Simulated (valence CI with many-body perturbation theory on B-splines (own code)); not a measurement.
**Mc32+: calculated level list**

Method: valence CI with perturbative core correlation (CI+MBPT): five valence electrons over a frozen Dirac-Fock core [Xe] 4f14 5d10, a basis of 7 s, 7 p, 7 d, 7 f, 4 g, 2 h functions for each j, with the one-electron correlation potential Σ1, the two-electron term Σ2, the three-electron term Σ3, Breit, model QED; selected CI, second order for the rest (own B-spline code, finite nucleus).

The last digits are not significant, and no measured levels were compared; by estimate large intervals hold to a few tenths of a per cent, small ones and those within an open d or f shell to about a per cent. Core correlation moves these levels by up to 19000 cm⁻¹, and in measured spectra 5 to 20 % of such shifts remained as error; rates that hang on mixing are uncertain with them. Among the levels kept, up to 370 cm⁻¹ of a level comes from second order outside the variational space, and about a tenth of that is noise between levels of different J, which matters for small intervals. The start configuration was taken from a lighter ion of the sequence.

Levels 1 to 45 of 54, with energies above the lowest level, (5f5/2^5) J=5/2. "Leading %" is the weight of the configuration and term that name the level; weights of strongly mixed levels are sums over their largest components and can fall short. In the jj column 3d3/2^4 stands for four electrons in 3d with j = 3/2. Lifetimes count E1, E2, E3, M1 and M2 decay at the calculated energies, and are blank where another channel may lead or the interval is too uncertain; long ones can be off by a factor of two.

```csv
No.,Configuration,Term,J,E (cm⁻¹),Leading %,Lifetime,Leading jj
1,5f⁵,⁴G°,5/2,0.0,35,,5f5/2^5 (95 %)
2,5f⁵,⁶H°,7/2,64672,42,91.8 μs,5f5/2^4 5f7/2 (95 %)
3,5f⁵,⁶H°,5/2,70043,31,107 μs,5f5/2^4 5f7/2 (93 %)
4,5f⁵,⁴F°,3/2,73482,37,178 μs,5f5/2^4 5f7/2 (96 %)
5,5f⁴6s,⁶I,7/2,73721,47,585 μs,5f5/2^4 6s (90 %)
6,5f⁵,⁶F°,1/2,80926,39,40.5 ms,5f5/2^4 5f7/2 (92 %)
7,5f⁵,²L°,15/2,87419,28,,5f5/2^4 5f7/2 (98 %)
8,5f⁵,⁶H°,9/2,87497,26,3.01 ms,5f5/2^4 5f7/2 (88 %)
9,5f⁴6s,⁶I,9/2,88114,23,8.88 ms,5f5/2^4 6s (91 %)
10,5f⁵,⁴I°,11/2,93600,21,212 ms,5f5/2^4 5f7/2 (92 %)
11,5f⁵,²K°,13/2,96937,21,115 ms,5f5/2^4 5f7/2 (92 %)
12,5f⁴6s,⁴F,3/2,99894,42,10.2 μs,5f5/2^4 6s (96 %)
13,5f⁵,⁶F°,7/2,100240,20,807 μs,5f5/2^4 5f7/2 (81 %)
14,5f⁴6s,⁴F,5/2,105220,23,15.2 μs,5f5/2^4 6s (94 %)
15,5f⁵,⁴G°,9/2,110690,17,1.74 ms,5f5/2^4 5f7/2 (83 %)
16,5f⁵,⁴P°,5/2,117050,18,487 μs,5f5/2^4 5f7/2 (85 %)
17,5f⁵,⁴G°,11/2,122670,24,5.18 ms,5f5/2^4 5f7/2 (83 %)
18,5f⁵,⁴P°,3/2,126050,27,2.65 ms,5f5/2^4 5f7/2 (92 %)
19,5f⁵,⁶H°,9/2,145000,34,44.8 μs,5f5/2^3 5f7/2^2 (89 %)
20,5f⁴6s,⁶I,11/2,146740,59,89.2 μs,5f5/2^3 5f7/2 6s (91 %)
21,5f⁴6s,⁶I,9/2,147450,53,49.1 μs,5f5/2^3 5f7/2 6s (86 %)
22,5f⁵,⁶F°,5/2,147710,33,38.9 μs,5f5/2^3 5f7/2^2 (93 %)
23,5f⁴6s,⁴P,1/2,149630,45,1.42 ms,5f5/2^4 6s (92 %)
24,5f⁵,⁴F°,3/2,153220,48,59.3 μs,5f5/2^3 5f7/2^2 (95 %)
25,5f⁵,⁶H°,11/2,154010,42,92.4 μs,5f5/2^3 5f7/2^2 (86 %)
26,5f⁵,⁴M°,15/2,154070,35,104 μs,5f5/2^3 5f7/2^2 (97 %)
27,5f⁵,²G°,7/2,154890,22,56.6 μs,5f5/2^3 5f7/2^2 (83 %)
28,5f⁴6s,⁶F,1/2,155290,65,108 μs,5f5/2^3 5f7/2 6s (96 %)
29,5f⁵,²P°,1/2,155970,52,58.7 μs,5f5/2^3 5f7/2^2 (91 %)
30,5f⁴6s,⁴G,7/2,157500,26,29.1 μs,5f5/2^3 5f7/2 6s (90 %)
31,5f⁵,⁴L°,13/2,157630,32,114 μs,5f5/2^3 5f7/2^2 (90 %)
32,5f⁴6s,⁶F,3/2,161570,36,7.08 μs,5f5/2^3 5f7/2 6s (95 %)
33,5f⁵,⁴M°,17/2,162060,53,133 μs,5f5/2^3 5f7/2^2 (99 %)
34,5f⁵,⁴D°,7/2,163440,24,193 μs,5f5/2^4 5f7/2 (65 %)
35,5f⁴6s,⁶G,5/2,164650,40,21.2 μs,5f5/2^3 5f7/2 6s (97 %)
36,5f⁴6s,⁴K,13/2,165030,34,85.9 μs,5f5/2^3 5f7/2 6s (88 %)
37,5f⁵,²D°,5/2,165460,16,45.5 μs,5f5/2^3 5f7/2^2 (83 %)
38,5f⁵,⁴G°,7/2,167130,33,101 μs,5f5/2^3 5f7/2^2 (79 %)
39,5f⁵,⁶F°,9/2,168570,31,63.1 μs,5f5/2^3 5f7/2^2 (82 %)
40,5f⁴6s,⁴I,9/2,168990,42,32.5 μs,5f5/2^3 5f7/2 6s (98 %)
41,5f⁴6s,⁴K,15/2,171190,30,72.7 μs,5f5/2^3 5f7/2 6s (93 %)
42,5f⁴6s,⁶F,7/2,171380,33,13.5 μs,5f5/2^3 5f7/2 6s (94 %)
43,5f⁵,⁴P°,3/2,172920,36,137 μs,5f5/2^3 5f7/2^2 (92 %)
44,5f⁵,⁴H°,9/2,173280,32,96.2 μs,5f5/2^3 5f7/2^2 (92 %)
45,5f⁵,⁴L°,15/2,173370,49,193 μs,5f5/2^3 5f7/2^2 (96 %)
```

Where two levels of one J and parity lie close, their mixing, g and order are uncertain.

The ionisation energy to 5f⁴ ⁵I4 of the next ion comes out as 940.4 eV. All 54 levels together are meant to be complete up to 180680 cm⁻¹.

A run of the calculation behind this took 28 min of wall time on one thread of Arm Neoverse V1. The host was shared, so the time is rough.
